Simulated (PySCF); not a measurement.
Problem. What does the PBE0-D3(BJ)/def2-SVP structure of `CCC[P@H](=S)CSC` look like in three dimensions?

Solution. 
```xyz
21
C5H13PS2 angstrom
C     -2.5073    1.2802   -0.4817
C     -2.4577    0.0213    0.3695
C     -1.0497   -0.4058    0.7683
P      0.0230   -0.8047   -0.6585
S     -0.7299   -2.0178   -1.9820
C      1.5949   -1.3879    0.0945
S      2.4291   -0.1857    1.1567
C      3.2997    0.7948   -0.0844
H     -3.5465    1.5900   -0.6659
H     -1.9884    2.1226    0.0040
H     -2.0426    1.1124   -1.4668
H     -3.0447    0.1640    1.2918
H     -2.9284   -0.8116   -0.1787
H     -1.0816   -1.3247    1.3772
H     -0.5245    0.3659    1.3568
H      0.4040    0.4822   -1.1401
H      1.3474   -2.2688    0.7077
H      2.2513   -1.7360   -0.7190
H      3.8507    1.5712    0.4645
H      2.6114    1.2866   -0.7862
H      4.0204    0.1771   -0.6410
```

Orientation and origin are arbitrary. Atoms count from 1 in this order. P4 (phosphorus bonded to 2 C, S and H) is distorted tetrahedral (angles from 101.3° to 116.1°). Of the pairs four or more bonds apart, P4···H11 is among the closest relative to their van der Waals radii: 2.93 Å, 98 % of the sum of Bondi's values.

Bonds between heavy atoms (Å): C1–C2 1.521, C2–C3 1.524, C3–P4 1.829, P4=S5 1.947, P4–C6 1.838, C6–S7 1.808, S7–C8 1.805.

Computed, not measured: PBE0-D3(BJ)/def2-SVP geometry optimisation, gas phase in PySCF 2.14.0.

Point group: C1 (no symmetry element, even within 0.4 Å). Not checked by PBE0-D3(BJ)/def2-SVP frequencies. The numbers are those of one conformer (C1–C2–C3–P4 -61°, C2–C3–P4–S5 -49°, C3–P4–C6–S7 -60°, P4–C6–S7–C8 -82°).

The PBE0-D3(BJ)/def2-SVP geometry optimisation behind this (21 atoms in its input) took 2.2 min on one thread of Arm Neoverse V2, with a peak memory of 0.87 GiB. The host was shared, so the time is rough.
